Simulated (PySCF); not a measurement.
A side-by-side comparison of computed properties.

First species: C4H9NSi2.
Numbering: `[N:1]#[C:2][C@@H:3]1[CH2:4][Si@H:5]1[CH2:6][SiH3:7]` (hydrogens: H8 on C3; H9, H10 on C4; H11 on Si5; H12, H13 on C6; H14, H15, H16 on Si7)

Structure used (GFN2-xTB), in Å, numbered top down from 1:
```
atom  x, y, z in Å
N1    -3.5040    1.4313   -1.2189
C2    -2.5657    0.8409   -0.9177
C3    -1.4083    0.1518   -0.5188
C4    -1.4832   -0.6224    0.8196
Si5   -0.3362    0.8617    0.8973
C6     1.5375    0.6345    0.7973
Si7    2.1713   -0.9348   -0.0845
H8    -0.9261   -0.3650   -1.3406
H9    -2.4502   -0.5851    1.3033
H10   -1.1012   -1.6331    0.7763
H11   -0.8489    2.0630    1.5397
H12    1.9273    0.6447    1.8149
H13    1.9659    1.5088    0.3067
H14    1.6565   -2.1174    0.6085
H15    1.7224   -0.9288   -1.4779
H16    3.6351   -0.9411   -0.0490
```

Second species: C₃H₁₀NPSi.
InChI=1S/C3H10NPSi/c1-5(4)2-3(5)6/h3-4H,2H2,1,6H3/t3-,5-/m1/s1

Levels: PBE0/def2-SVPD for dipole moment, HOMO energy, LUMO energy, HOMO–LUMO gap, static isotropic polarisability and electronic spatial extent ⟨r²⟩ about the centre of nuclear charge; TDDFT PBE0/def2-SVPD for lowest singlet excitation; TDA PBE0/def2-SVPD for lowest triplet excitation (Tamm–Dancoff); GFN2-xTB for rotational constant A and rotational constant C. Geometries: GFN2-xTB. All species are isolated and taken at one optimised geometry, non-relativistic unless stated. Electronic properties by PySCF.

Dipoles, sizes and rotational constants follow the conformer. The torsions of the flexible species, by atom-mapped SMILES:
- `[N:1]#[C:2][C@@H:3]1[CH2:4][Si@H:5]1[CH2:6][SiH3:7]`: C4–Si5–C6–Si7 25°

```
                                                         property    column X   column Y
                                                    dipole moment      5.65 D     3.12 D
                                                      HOMO energy    -7.32 eV   -6.33 eV
                                                      LUMO energy    -0.22 eV    0.20 eV
                                                    HOMO–LUMO gap     7.10 eV    6.53 eV
                                        lowest singlet excitation     6.17 eV    5.36 eV
                         lowest triplet excitation (Tamm–Dancoff)     4.96 eV    4.89 eV
                                  static isotropic polarisability    103.9 au    94.6 au
electronic spatial extent ⟨r²⟩ about the centre of nuclear charge  1469 bohr²  996 bohr²
                                            rotational constant A   3.923 GHz  3.812 GHz
                                            rotational constant C   0.806 GHz  1.358 GHz
```

Q: Which column belongs to which species?

A: Column X is the first species and column Y the second. The first has 16 atoms and 68 electrons, the second 16 and 64.

Q: How does each property change from the first species to the second?

A: dipole moment -2.53 D; HOMO energy +0.99 eV; LUMO energy +0.42 eV; HOMO–LUMO gap -0.57 eV; lowest singlet excitation -0.81 eV; lowest triplet excitation (Tamm–Dancoff) -0.07 eV; static isotropic polarisability -9.3 au; electronic spatial extent ⟨r²⟩ about the centre of nuclear charge -473 bohr²; rotational constant A -0.111 GHz; rotational constant C +0.552 GHz.

On the first: No computed singlet falls in the visible range (750 to 380 nm, 1.65 to 3.26 eV); S1 lies 2.91 eV above its blue end.

On the second: The dipole matches unit charges of opposite sign 0.65 Å apart (1 e·Å = 4.8032 D). No computed singlet falls in the visible range (750 to 380 nm, 1.65 to 3.26 eV); S1 lies 2.10 eV above its blue end.

Cost: of two timed runs behind this (TDDFT PBE0/def2-SVPD; inputs of 16 atoms), the shorter needed 57 s of wall time and the longer 1.9 min, on one thread (processor not recorded).
